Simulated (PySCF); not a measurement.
# Computed vibrations of Ra(OCH3)2

Ra(OCH3)2 (singlet). PySCF 2.14.0, RKS PBE0, Ra CRENBL with ECP78, O def2-SVP, C def2-SVP, H def2-SVP; non-relativistic Hamiltonian with scalar-relativistic core potentials where named; density fitting; no spin-orbit coupling. Central differences of gradients.

```xyz
11

Ra    0.0000   -0.0029   -0.3913
O     1.9594    0.0075    0.9195
C     2.9131    0.0136    1.9013
H     3.9333    0.2492    1.5174
H     2.7181    0.7606    2.7055
H     3.0133   -0.9649    2.4263
O    -1.9594    0.0075    0.9195
C    -2.9131    0.0136    1.9013
H    -3.9333    0.2492    1.5174
H    -3.0133   -0.9649    2.4263
H    -2.7181    0.7606    2.7055
```

Run from Python with OMP_NUM_THREADS=2. Where DIIS fails, smearing, a level shift and second-order steps follow.
It took 2.3 min on 2 threads of Arm Neoverse V2 (shared host).

Task: What are the harmonic wavenumbers and infrared intensities?

Result: Modes are labelled in Cs; negative numbers are unstable modes, those under 60 cm⁻¹ near the noise; a finer grid moves soft modes by up to 10 cm⁻¹.
```
cm⁻¹  km/mol  symmetry
 -37       –        a'
 -36       –       a''
  35     1.9        a'
 107    13.9       a''
 125     0.1       a''
 148    55.1        a'
 151    39.5        a'
 336   139.8       a''
 349    29.3        a'
1185     1.5       a''
1186     8.8        a'
1186     2.2        a'
1187     0.0       a''
1212   526.6       a''
1230   303.6        a'
1466     0.4       a''
1467     0.0        a'
1468     0.0       a''
1468     0.1        a'
1481   123.8       a''
1486    82.2        a'
2904   388.0       a''
2908   230.9        a'
2950    89.2       a''
2951   155.9        a'
2954    17.6       a''
2954   211.2        a'
```

Task: Is this a minimum?

Result: Probably not: 2 unstable, though so soft as to be near the noise; the lowest moves the atoms so:
```
Ra   0.00  0.00  0.00
O    0.00  0.01  0.00
C    0.00  0.02  0.00
H   -0.07  0.42  0.06
H   -0.21 -0.26  0.20
H    0.29 -0.10 -0.27
O    0.00  0.01  0.00
C    0.00  0.02  0.00
H    0.07  0.42  0.06
H   -0.29 -0.10 -0.27
H    0.21 -0.26  0.20
```
